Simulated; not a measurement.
All-electron atom: Ac I in [Rn] 6d1 7s2.

All-electron calculation, scalar-relativistic Kohn-Sham, PBEsol, spin-polarised, spherical densities, point nucleus; open shells are filled with parallel spins first (spin-orbit coupling, left out, can overturn this in heavy ions). Program: a radial shooting solver on a logarithmic mesh with Libxc functionals.

Energy parts (eV):
total: -699263.19
kinetic: 812452.20
electron-nucleus: -1761970.87
Hartree: 262185.00
exchange-correlation: -11929.52

Orbitals (lengths in bohr, moments of r in powers of bohr; r(max) is where P^2 peaks):
| orbital | occ. | eigenvalue (eV) | <r^4> | r(max) | <r^2> | <r> |
|---|---|---|---|---|---|---|
| 1s up | 1 | -107089.6 | 2.327e-07 | 0.008605 | 0.0002868 | 0.01432 |
| 1s down | 1 | -107089.6 | 2.327e-07 | 0.008605 | 0.0002868 | 0.01432 |
| 2s up | 1 | -19769.72 | 0.00003240 | 0.05077 | 0.004306 | 0.06017 |
| 2s down | 1 | -19769.71 | 0.00003240 | 0.05077 | 0.004306 | 0.06017 |
| 2p up | 3 | -16595.36 | 0.00002866 | 0.04303 | 0.003792 | 0.05563 |
| 2p down | 3 | -16595.36 | 0.00002866 | 0.04303 | 0.003792 | 0.05563 |
| 3s up | 1 | -4929.716 | 0.001148 | 0.1435 | 0.02759 | 0.1552 |
| 3s down | 1 | -4929.712 | 0.001148 | 0.1435 | 0.02759 | 0.1552 |
| 3p up | 3 | -4041.242 | 0.001340 | 0.1455 | 0.02927 | 0.1588 |
| 3p down | 3 | -4041.237 | 0.001340 | 0.1455 | 0.02927 | 0.1588 |
| 3d up | 5 | -3232.779 | 0.001032 | 0.1188 | 0.02432 | 0.1442 |
| 3d down | 5 | -3232.772 | 0.001032 | 0.1188 | 0.02432 | 0.1442 |
| 4s up | 1 | -1224.484 | 0.02371 | 0.3203 | 0.1286 | 0.3377 |
| 4s down | 1 | -1224.476 | 0.02371 | 0.3203 | 0.1286 | 0.3377 |
| 4p up | 3 | -934.0180 | 0.03257 | 0.3410 | 0.1493 | 0.3626 |
| 4p down | 3 | -934.0101 | 0.03257 | 0.3410 | 0.1493 | 0.3626 |
| 4d up | 5 | -628.9985 | 0.04162 | 0.3446 | 0.1640 | 0.3774 |
| 4d down | 5 | -628.9890 | 0.04162 | 0.3446 | 0.1640 | 0.3774 |
| 4f up | 7 | -300.7581 | 0.05187 | 0.3019 | 0.1688 | 0.3788 |
| 4f down | 7 | -300.7477 | 0.05187 | 0.3019 | 0.1688 | 0.3788 |
| 5s up | 1 | -262.7368 | 0.4564 | 0.6736 | 0.5694 | 0.7138 |
| 5s down | 1 | -262.7063 | 0.4564 | 0.6736 | 0.5694 | 0.7138 |
| 5p up | 3 | -175.0417 | 0.7588 | 0.7485 | 0.7268 | 0.8047 |
| 5p down | 3 | -175.0134 | 0.7588 | 0.7485 | 0.7268 | 0.8047 |
| 5d up | 5 | -80.0793 | 1.690 | 0.8571 | 1.050 | 0.9610 |
| 5d down | 5 | -80.0534 | 1.687 | 0.8571 | 1.050 | 0.9609 |
| 6s up | 1 | -40.6848 | 11.80 | 1.461 | 2.862 | 1.600 |
| 6s down | 1 | -40.5438 | 11.66 | 1.460 | 2.846 | 1.596 |
| 6p up | 3 | -20.2495 | 29.44 | 1.751 | 4.417 | 1.980 |
| 6p down | 3 | -19.9626 | 28.87 | 1.746 | 4.375 | 1.971 |
| 6d up | 1 | -2.4616 | 405.5 | 2.661 | 14.64 | 3.512 |
| 6d down | 0 | -2.0171 | 470.2 | 2.650 | 15.45 | 3.589 |
| 7s up | 1 | -4.1472 | 647.3 | 3.730 | 20.64 | 4.281 |
| 7s down | 1 | -3.7442 | 710.3 | 3.770 | 21.48 | 4.362 |
| 7p up | 0 | -1.2570 | 3060 | 5.138 | 43.25 | 6.151 |
| 7p down | 0 | -1.0327 | 3705 | 5.267 | 47.08 | 6.404 |

The highest occupied level is 6d up at -2.462 eV. Summed over all electrons, <r^2> = 110.5 bohr^2, which gives a Langevin (diamagnetic) susceptibility term of -87.5 x 10^-6 cm^3/mol. The density falls to 0.001 e/bohr^3 at r = 5.53 bohr.

The calculation behind this took 0.49 s of wall time on one thread (processor not recorded).
